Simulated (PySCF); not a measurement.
How methods differ on the ionisation energy of Rn

Rn [Rn] (1S) → Rn⁺ [Xe] 4f14 5d10 6s2 6p5 (2P), as a difference of total energies. All numbers are calculated (PySCF 2.14, scalar relativity by spin-free X2C-1e, in aug-cc-pVQZ-DK3). The calculations carry no spin-orbit coupling.

```tsv
method	ionisation energy (eV)
UHF	10.758
PBEsol	11.661
M06	11.339
```

The reference lies between the lowest fine-structure levels, while these numbers refer to the centres of the terms.

For comparison: 10.748 eV (measured; NIST Atomic Spectra Database, ionization energies).
